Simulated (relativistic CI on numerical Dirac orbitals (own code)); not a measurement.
Calculated at this level of theory: Dirac-Coulomb-Breit CI, orbitals from a KLI potential per configuration, model QED, unscaled Slater integrals (own radial code, finite nucleus).

Configurations in the expansion (outside the closed core [Ne]): 3s²3p⁶3d⁸, 3s²3p⁵3d⁹, 3s²3p⁴3d¹⁰, 3s3p⁶3d⁹, 3p⁶3d¹⁰, 3s3p⁵3d¹⁰, 3s²3p⁶3d⁷4s, 3s²3p⁶3d⁷4p, 3s²3p⁶3d⁷4d, 3s²3p⁴3d⁹4s, 3s²3p⁵3d⁸4s, 3s²3p⁶3d⁷4f, 3s²3p⁴3d⁹4p, 3s²3p⁶3d⁶4s², 3s²3p⁵3d⁸4p, 3s²3p⁴3d⁹4d, 3s²3p⁶3d⁶4s4p, 3s3p⁵3d⁹4s, 3s²3p⁵3d⁸4d, 3s²3p⁶3d⁶4s4d, 3s²3p⁶3d⁷5s, 3s²3p⁶3d⁶4p², 3s²3p⁵3d⁷4s², 3s²3p⁵3d⁸4f, 3s3p⁵3d⁹4p, 3s²3p⁶3d⁷5p, 3s3p⁶3d⁸4s, 3s²3p⁶3d⁶4p4d, 3s²3p⁵3d⁷4s4p, 3s²3p⁶3d⁷5d, 3s3p⁵3d⁹4d, 3s²3p⁶3d⁷5f, 3s²3p⁶3d⁷5g, 3s3p⁶3d⁸4p, 3p⁶3d⁹4s, 3s²3p⁴3d⁸4s². Levels of other configurations are missing.

At this charge energies of transitions that change n are usually good to better than 1 %, and those within a shell (Δn = 0) to a few per cent.

Outline of the computed level scheme of Mt LXXXIV. Lowest level of each configuration: 3s²3p⁶3d⁸ ³F4 at 0.00 eV; 3s²3p⁵3d⁹ ³F°4 at 1037.97 eV; 3s²3p⁴3d¹⁰ ³P2 at 2129.00 eV; 3s3p⁶3d⁹ ³D3 at 3867.12 eV; 3s²3p⁶3d⁷4s ⁵F5 at 3919.00 eV; 3s²3p⁶3d⁷4p ³F°4 at 4108.92 eV.

Some strong electric-dipole decays among the lowest 45 levels: 3s²3p⁵3d⁹ ³D°1 → 3s²3p⁶3d⁸ ³F2 (1.4e+14 s⁻¹); 3s3p⁶3d⁹ ³D3 → 3s²3p⁵3d⁹ ³F°4 (1.2e+14 s⁻¹); 3s²3p⁵3d⁹ ³F°3 → 3s²3p⁶3d⁸ ¹G4 (1.2e+14 s⁻¹); 3s3p⁶3d⁹ ³D2 → 3s²3p⁵3d⁹ ³F°3 (9.2e+13 s⁻¹); 3s²3p⁵3d⁹ ³F°2 → 3s²3p⁶3d⁸ ³F2 (8.1e+13 s⁻¹); 3s3p⁶3d⁹ ¹D2 → 3s²3p⁵3d⁹ ¹D°2 (7.1e+13 s⁻¹); 3s²3p⁵3d⁹ ³P°2 → 3s²3p⁶3d⁸ ³P2 (6.4e+13 s⁻¹); 3s3p⁶3d⁹ ¹D2 → 3s²3p⁵3d⁹ ³D°3 (6.2e+13 s⁻¹).

LS names give the leading component of a level, which can be under half, so a name can repeat, a term be missing and a line seem to break the LS rules.

Run time: the calculation behind this took 10 s (wall time) on one thread (processor not recorded).
